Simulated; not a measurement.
Born–Oppenheimer molecular dynamics of CH7ClNOSi (12 atoms, charge 0, multiplicity 2). It starts at the highest image of a converged band, a first-order saddle point between two minima.

Theory: UKS PBE-D4/6-31G*.

```json
{"ensemble": "NVE (velocity Verlet)", "time step": "0.5 fs", "steps asked": "200", "starting velocities drawn for": "100 K", "seed": "3362"}
```

Frames 5 fs apart, positions in Å, forces in eV/Å.

Velocities at 0 fs (Å/ps):

```
Si -0.92 0.98 0.25
H 13.08 8.21 3.52
N -0.95 -1.86 2.59
H -10.01 6.17 7.05
H 1.32 -12.93 -16.62
H -0.91 -1.94 -16.44
O 2.10 -0.78 0.76
C -2.06 1.40 -0.14
H 9.39 -4.59 -5.81
H -6.53 -8.62 12.62
H 9.32 16.25 -12.25
Cl 0.41 -0.24 -0.73
```

```xyz
12
Properties=species:S:1:pos:R:3:forces:R:3 time_fs=0 energy_less_start_eV=0.000 T=100
Si 0.154 -0.003 -0.045 0.00 0.01 0.01
H 0.194 0.030 1.467 0.00 0.00 -0.01
N 1.705 0.281 -0.716 0.04 -0.01 0.00
H 2.526 -0.233 -0.398 -0.01 0.00 0.00
H 1.832 0.664 -1.651 -0.02 0.00 0.00
H -0.784 1.005 -0.633 0.00 0.00 -0.01
O -0.414 -1.578 -0.356 -0.01 -0.01 0.00
C -1.446 -2.122 0.425 0.00 0.00 0.01
H -1.209 -2.007 1.533 0.00 0.00 0.00
H -2.415 -1.609 0.269 0.00 0.00 0.00
H -1.532 -3.199 0.210 0.00 0.00 0.00
Cl -0.671 -1.185 3.402 0.00 0.00 0.00
12
Properties=species:S:1:pos:R:3:forces:R:3 time_fs=5 energy_less_start_eV=0.047 T=63
Si 0.149 0.002 -0.043 -0.07 0.12 -0.06
H 0.252 0.070 1.472 -0.18 -0.02 -0.19
N 1.699 0.276 -0.709 0.37 -0.11 0.09
H 2.517 -0.226 -0.348 -0.15 0.13 -0.10
H 1.828 0.577 -1.671 0.03 0.03 -0.09
H -0.783 0.988 -0.704 0.06 -0.10 0.21
O -0.404 -1.581 -0.353 -0.34 0.38 0.05
C -1.454 -2.113 0.424 0.50 -0.41 -0.15
H -1.166 -2.032 1.518 -0.12 -0.05 0.17
H -2.448 -1.637 0.323 0.16 0.24 -0.17
H -1.500 -3.175 0.148 -0.25 -0.19 0.23
Cl -0.669 -1.186 3.398 0.00 -0.02 0.00
12
Properties=species:S:1:pos:R:3:forces:R:3 time_fs=10 energy_less_start_eV=0.059 T=55
Si 0.143 0.008 -0.043 0.17 -0.03 -0.26
H 0.271 0.106 1.445 -0.21 0.01 0.13
N 1.697 0.270 -0.702 0.05 0.29 -0.67
H 2.499 -0.206 -0.309 0.32 -0.14 0.11
H 1.829 0.488 -1.698 -0.02 -0.08 0.40
H -0.774 0.954 -0.734 -0.17 0.14 0.09
O -0.400 -1.579 -0.348 -0.50 0.16 0.16
C -1.452 -2.112 0.422 0.50 -0.69 0.06
H -1.152 -2.067 1.532 -0.19 0.03 -0.12
H -2.443 -1.614 0.340 0.28 0.16 -0.13
H -1.522 -3.185 0.138 -0.19 0.24 0.26
Cl -0.667 -1.187 3.394 -0.04 -0.08 -0.02
12
Properties=species:S:1:pos:R:3:forces:R:3 time_fs=15 energy_less_start_eV=0.034 T=74
Si 0.139 0.014 -0.044 0.09 0.01 -0.26
H 0.241 0.144 1.441 -0.16 0.00 0.13
N 1.699 0.266 -0.700 0.54 -0.25 0.59
H 2.514 -0.195 -0.265 -0.39 0.23 -0.22
H 1.834 0.398 -1.690 0.11 0.11 -0.51
H -0.799 0.947 -0.739 -0.07 0.07 0.08
O -0.402 -1.574 -0.341 -0.11 -0.25 0.09
C -1.441 -2.121 0.420 0.09 0.37 0.24
H -1.177 -2.093 1.530 0.04 0.15 0.10
H -2.383 -1.553 0.328 -0.12 0.02 0.00
H -1.589 -3.174 0.173 0.01 -0.35 -0.22
Cl -0.665 -1.189 3.391 -0.05 -0.10 -0.02
12
Properties=species:S:1:pos:R:3:forces:R:3 time_fs=20 energy_less_start_eV=0.071 T=45
Si 0.136 0.020 -0.048 -0.09 0.16 0.02
H 0.175 0.180 1.460 -0.03 -0.07 -0.24
N 1.706 0.261 -0.697 -0.32 0.33 -1.01
H 2.498 -0.163 -0.242 0.48 -0.26 0.28
H 1.853 0.318 -1.721 -0.10 0.02 0.70
H -0.839 0.953 -0.724 0.15 -0.11 0.08
O -0.405 -1.573 -0.333 0.40 -0.42 -0.06
C -1.430 -2.127 0.423 -0.79 0.14 0.15
H -1.195 -2.088 1.544 0.15 0.07 0.01
H -2.340 -1.495 0.316 -0.14 -0.35 0.16
H -1.648 -3.198 0.172 0.35 0.58 -0.07
Cl -0.663 -1.192 3.387 -0.05 -0.11 -0.01
12
Properties=species:S:1:pos:R:3:forces:R:3 time_fs=25 energy_less_start_eV=0.070 T=46
Si 0.132 0.027 -0.051 0.08 -0.14 -0.09
H 0.104 0.201 1.436 0.14 -0.04 0.04
N 1.712 0.258 -0.700 0.23 -0.21 1.19
H 2.519 -0.152 -0.196 -0.53 0.25 -0.32
H 1.864 0.251 -1.691 0.14 0.06 -0.79
H -0.852 0.942 -0.696 -0.01 0.07 -0.19
O -0.403 -1.578 -0.326 0.44 -0.17 -0.11
C -1.431 -2.125 0.429 -0.25 1.11 0.45
H -1.182 -2.067 1.559 0.06 -0.09 -0.14
H -2.337 -1.502 0.338 -0.33 -0.08 0.11
H -1.641 -3.149 0.145 0.10 -0.64 -0.12
Cl -0.662 -1.195 3.383 -0.07 -0.13 -0.02
12
Properties=species:S:1:pos:R:3:forces:R:3 time_fs=30 energy_less_start_eV=0.070 T=46
Si 0.129 0.033 -0.056 0.02 -0.19 -0.37
H 0.065 0.214 1.420 0.20 0.00 0.21
N 1.718 0.255 -0.695 -0.65 0.27 -0.97
H 2.493 -0.122 -0.178 0.56 -0.28 0.33
H 1.887 0.196 -1.720 -0.14 0.10 0.82
H -0.863 0.943 -0.707 0.05 0.02 -0.19
O -0.396 -1.585 -0.320 0.01 0.30 0.00
C -1.439 -2.109 0.442 -0.25 -0.51 -0.36
H -1.153 -2.065 1.550 0.00 -0.13 0.14
H -2.394 -1.537 0.384 0.21 -0.02 -0.08
H -1.599 -3.172 0.113 0.05 0.56 0.48
Cl -0.662 -1.199 3.379 -0.06 -0.12 -0.01
12
Properties=species:S:1:pos:R:3:forces:R:3 time_fs=35 energy_less_start_eV=0.081 T=38
Si 0.126 0.038 -0.063 -0.08 -0.04 -0.10
H 0.071 0.227 1.438 0.15 -0.01 -0.25
N 1.718 0.253 -0.695 0.16 -0.11 1.36
H 2.511 -0.115 -0.139 -0.51 0.22 -0.36
H 1.897 0.161 -1.675 0.15 0.00 -0.86
H -0.859 0.946 -0.760 0.19 -0.13 0.00
O -0.388 -1.588 -0.314 -0.40 0.45 0.16
C -1.450 -2.097 0.451 0.73 0.10 0.28
H -1.128 -2.086 1.563 -0.15 0.12 -0.04
H -2.419 -1.568 0.413 0.12 0.28 -0.17
H -1.554 -3.134 0.165 -0.29 -0.73 -0.02
Cl -0.661 -1.204 3.374 -0.06 -0.14 -0.01
12
Properties=species:S:1:pos:R:3:forces:R:3 time_fs=40 energy_less_start_eV=0.054 T=59
Si 0.122 0.042 -0.072 0.21 -0.17 -0.21
H 0.113 0.238 1.412 0.01 0.07 -0.03
N 1.717 0.252 -0.684 -0.32 0.15 -1.00
H 2.486 -0.092 -0.132 0.47 -0.22 0.32
H 1.915 0.138 -1.698 -0.17 0.16 0.75
H -0.820 0.925 -0.819 -0.07 0.04 -0.04
O -0.385 -1.585 -0.306 -0.59 0.06 0.26
C -1.448 -2.088 0.463 0.57 -0.93 -0.03
H -1.135 -2.082 1.575 -0.09 0.28 0.09
H -2.412 -1.545 0.404 0.16 0.09 -0.11
H -1.563 -3.182 0.233 -0.10 0.62 0.02
Cl -0.662 -1.210 3.370 -0.07 -0.16 -0.01
12
Properties=species:S:1:pos:R:3:forces:R:3 time_fs=45 energy_less_start_eV=0.026 T=80
Si 0.120 0.045 -0.082 0.27 -0.11 -0.37
H 0.157 0.266 1.381 -0.13 0.13 0.21
N 1.715 0.251 -0.680 0.37 -0.08 0.90
H 2.498 -0.090 -0.101 -0.37 0.15 -0.28
H 1.918 0.142 -1.657 0.17 0.00 -0.72
H -0.793 0.910 -0.885 -0.13 0.03 0.04
O -0.391 -1.581 -0.294 -0.22 -0.33 0.15
C -1.436 -2.092 0.476 0.07 0.80 0.22
H -1.162 -2.015 1.604 0.01 0.17 0.06
H -2.370 -1.501 0.372 0.02 -0.15 0.08
H -1.600 -3.153 0.295 0.03 -0.43 -0.26
Cl -0.662 -1.217 3.366 -0.09 -0.18 -0.03
12
Properties=species:S:1:pos:R:3:forces:R:3 time_fs=50 energy_less_start_eV=0.037 T=71
Si 0.120 0.047 -0.095 0.06 0.19 -0.02
H 0.170 0.321 1.382 -0.22 0.00 -0.23
N 1.716 0.250 -0.670 0.13 0.07 -0.91
H 2.482 -0.078 -0.094 0.27 -0.11 0.16
H 1.937 0.157 -1.676 -0.08 0.09 0.56
H -0.792 0.900 -0.939 0.02 -0.12 0.19
O -0.400 -1.581 -0.280 0.37 -0.29 -0.05
C -1.421 -2.086 0.493 -0.46 0.26 0.27
H -1.188 -1.915 1.644 0.07 -0.18 -0.15
H -2.334 -1.482 0.355 -0.39 -0.08 0.14
H -1.622 -3.167 0.312 0.33 0.35 0.09
Cl -0.664 -1.225 3.361 -0.11 -0.17 -0.05
12
Properties=species:S:1:pos:R:3:forces:R:3 time_fs=55 energy_less_start_eV=0.005 T=96
Si 0.121 0.050 -0.109 0.06 0.01 -0.04
H 0.134 0.380 1.345 -0.17 -0.03 -0.01
N 1.720 0.250 -0.668 0.33 -0.02 0.30
H 2.491 -0.077 -0.078 -0.13 0.07 -0.13
H 1.955 0.188 -1.649 0.12 -0.01 -0.39
H -0.793 0.868 -0.956 -0.09 0.05 -0.02
O -0.404 -1.586 -0.267 0.57 0.08 -0.13
C -1.417 -2.071 0.514 -0.93 0.70 0.11
H -1.198 -1.852 1.656 0.12 -0.26 0.04
H -2.366 -1.492 0.372 0.11 -0.25 0.12
H -1.579 -3.141 0.342 0.12 -0.19 0.18
Cl -0.666 -1.235 3.356 -0.10 -0.15 -0.03
```

Of the whole run (100 fs, mean temperature of the second half 106 K): The conserved energy stayed within 0.058 meV per atom of its start (net change 0.045 meV per atom), so the integration is sound. A run of 0.1 ps of so small a system gives no equilibrium averages.

Time of the run: 6.6 min on 4 threads of Arm Neoverse V1, with other jobs on the host, peak memory 0.2 GiB.
